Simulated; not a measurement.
Question: The mean radii <r> (bohr) of the occupied orbitals of an atom or ion are listed with their occupations. All-electron calculation, scalar-relativistic Kohn-Sham, PBE, spin-polarised, spherical densities, finite nucleus; Fermi nuclear charge, rms radius of each element as measured or else 0.836 A^(1/3) + 0.57 fm. Program: a radial shooting solver on a logarithmic mesh with Libxc functionals.

orbital  occ.      <r>
1s up       1  0.01240
1s down     1  0.01240
2s up       1  0.05200
2s down     1  0.05200
2p up       3  0.04937
2p down     3  0.04937
3s up       1   0.1336
3s down     1   0.1336
3p up       3   0.1389
3p down     3   0.1389
3d up       5   0.1266
3d down     5   0.1266
4s up       1   0.2739
4s down     1   0.2739
4p up       3   0.2918
4p down     3   0.2916
4d up       5   0.2926
4d down     5   0.2924
5s up       1   0.4858
5s down     1   0.4855
5p up       2   0.5180

Name the element and its charge. Open shells, if any, are filled with parallel spins first.

Answer: Z = 98, californium, charge +48: Cf48+ in [Kr] 4d10 5s2 5p2. The 1s radius gives Z: for a bare nucleus <r> = (2 gamma + 1)/(2Z) with gamma = sqrt(1 - (Z/c)^2), 0.01223 bohr for Z = 98, and screening makes it slightly larger (0.01240 here). The occupations add up to 50, and the charge is Z minus that.

The run behind this took 0.29 s (wall time) on one thread (processor not recorded).
